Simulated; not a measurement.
Consider the atomization: `CB[SiH2][SiH2]F` → B• + C• + F• + 8 H• + 2 Si•.

Isolated molecules relaxed with PBE0-D4/def2-TZVP; ΔE leaves out vibrations. CCSD(T)/CBS adds triple-zeta CCSD(T) − MP2 to the extrapolated MP2 energy (def2 sets, frozen cores). This one scheme is used for every species, atoms too. For atomizations the MP2-based limit and the directly extrapolated one differ by several kJ/mol either way, and by 10 to 25 for some Ge, Se and Sn compounds, so smaller differences from it don't rank the levels. DFT in def2-TZVPP. Open shells (•) are unrestricted, without spin–orbit coupling. Spin–orbit coupling would lower the free atoms: a little for B, C, F, Si. One conformer a species, not always the lowest.

```tsv
level	ΔE (kJ/mol)
LDA (SPW92)	4964.0
PBE	4440.6
PBE0	4411.5
CAM-B3LYP	4450.0
HF/def2-SVP	3424.7
CCSD/def2-SVP	4158.4
HF/def2-TZVPP	3437.1
MP2/def2-TZVPP	4364.9
```

Problem. What does CCSD(T)/CBS give? (Best estimate.)

Solution. Computed: +4447.1 kJ/mol. The listed levels differ from it by 516.9, -6.5, -35.6, 2.9, -1022.4, -288.7, -1010.0, -82.2 kJ/mol.

Problem. What do rigid-rotor, harmonic-oscillator terms from PBE0-D4/def2-TZVP frequencies (298.15 K, 1 bar) make of the CCSD(T)/CBS value? (An estimate is asked.)

Solution. The program gave: ΔZPE = -224.0 kJ/mol, ΔH = +4277.2 kJ/mol, ΔS = 1326 J/(mol·K), ΔG = +3881.7 kJ/mol. Open shells count their whole term as degenerate. Modes under 50 cm⁻¹ make the entropy rough.

Largest T1 diagnostic among the species: 0.014.

The D4 term adds +41.6 kJ/mol with B3LYP and +22.2 kJ/mol with PBE0; it sums over pairs of atoms, weighted by their polarisabilities, and B3LYP, whose exchange is more repulsive, gets the larger term. In def2-TZVPP, CCSD(T) changes the Hartree–Fock value by +905.1 kJ/mol (the triples alone add +43.4 kJ/mol) and MP2 by +927.8 kJ/mol; breaking electron pairs costs correlation energy, which Hartree–Fock lacks. From PBE to PBE0 (25 % exact exchange), in def2-TZVPP and without D4, ΔE moves by −29.1 kJ/mol: exact exchange takes away binding that semilocal exchange gives to molecules.

B3LYP here is the variant with VWN-RPA as its local correlation; programs differ in this.

Wall-clock times of runs on species here (13 atoms): PBE0-D4/def2-TZVPP single point, 3.7 s; CCSD(T)/def2-SVP single point, 6.5 s; PBE0-D4/def2-TZVP relaxation, 54 s; PBE0-D4/def2-TZVP vibrational analysis, 3.1 min; CCSD(T)/def2-TZVPP single point, 4.1 min. They ran on 4 threads of Arm Neoverse V2. The hosts were shared, so the times are rough. The program was a development build.
